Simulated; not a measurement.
C₃H₉Ti⁺, that is TiMe3 with one electron fewer. The state is a singlet with charge 1. Geometry PBE-D4/def2-SVP, that of the neutral doublet.

| atom | x (Å) | y (Å) | z (Å) |
| --- | --- | --- | --- |
| Ti1 | 0.395 | 0.039 | 0.203 |
| C2 | -0.689 | 1.601 | 1.030 |
| H3 | -1.564 | 1.245 | 1.616 |
| H4 | -1.030 | 2.333 | 0.267 |
| H5 | 0.012 | 2.123 | 1.728 |
| C6 | 0.894 | 0.262 | -1.798 |
| H7 | 0.643 | -0.636 | -2.401 |
| H8 | 2.004 | 0.401 | -1.822 |
| H9 | 0.420 | 1.157 | -2.253 |
| C10 | -0.210 | -1.864 | 0.765 |
| H11 | -0.310 | -2.549 | -0.104 |
| H12 | -1.162 | -1.854 | 1.338 |
| H13 | 0.597 | -2.257 | 1.431 |

(1) Estimate the orbital energies around the gap (eV) with PBE-D4/def2-TZVP, PBE0-D4/def2-TZVP, BHLYP-D4/def2-TZVP.

Results:

(1) 
```tsv
orbital	PBE-D4/def2-TZVP	PBE0-D4/def2-TZVP	BHLYP-D4/def2-TZVP
HOMO−5	-14.43	-15.91	-17.33
HOMO−4	-14.43	-15.91	-17.33
HOMO−3	-14.14	-15.62	-17.04
HOMO−2	-12.17	-13.42	-14.53
HOMO−1	-11.73	-13.11	-14.38
HOMO	-11.73	-13.11	-14.38
LUMO	-9.57	-8.46	-7.46
LUMO+1	-9.17	-7.88	-6.59
LUMO+2	-9.17	-7.88	-6.59
LUMO+3	-7.37	-6.55	-5.56
LUMO+4	-7.37	-6.55	-5.56
LUMO+5	-5.32	-4.66	-4.14
```

Wall-clock times with 13 atoms in the input: PBE-D4/def2-TZVP single point, 1.9 s; PBE0-D4/def2-TZVP single point, 2.6 s; BHLYP-D4/def2-TZVP single point, 3.6 s. They ran on 4 threads of Arm Neoverse V1. The times give a sense of scale, and aren't a controlled comparison. The hosts were shared, so the times are rough. The program was a development build.
